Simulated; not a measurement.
A made-up structure of C$_{3}$H$_{4}$Si, singlet:

```xyz
8
angstrom
C 1.5124 2.1746 -0.7130
C 0.7998 1.1838 -0.1310
Si -0.2538 -0.2742 0.7799
C -1.1065 -1.6854 -0.1659
H 2.1404 3.0467 -1.2336
H -0.3000 -0.1179 2.4229
H -1.0592 -1.7804 -1.3744
H -1.7331 -2.5471 0.4152
```

It is relaxed with PBE-D4/def2-SVP and then PBE0-D4/def2-TZVP. Atoms count as bonded within 1.22 times the sum of their covalent radii (H–H: 0.88 Å). The end point is not checked to be a true minimum.

Task: Does its bonding change? (Judge from chemistry; the calculation decides.)

Result: The calculation gives: No: no bond forms or breaks.

Where it ends: The first stage lowers the energy by 2.08 eV in 5 steps. It ends as C₃H₄Si (C#C[SiH]=C):
```xyz
8
angstrom
C 1.3504 1.9417 -0.6367
C 0.7141 1.0569 -0.1176
Si -0.2266 -0.2448 0.6962
C -0.9879 -1.5048 -0.1482
H 1.9114 2.7208 -1.1006
H -0.2678 -0.1053 2.1631
H -0.9461 -1.5902 -1.2271
H -1.5474 -2.2742 0.3708
```

For scale, one of the runs: PBE0-D4/def2-TZVP relaxation, 154 basis functions, launched by `dft run in.yaml --threads 2 --pin off --events-out ev --progress --plain --max-ram 4352MiB`. Hardware: 2 CPU threads of an Arm Neoverse V2, shared host. Wall time about 14 s.
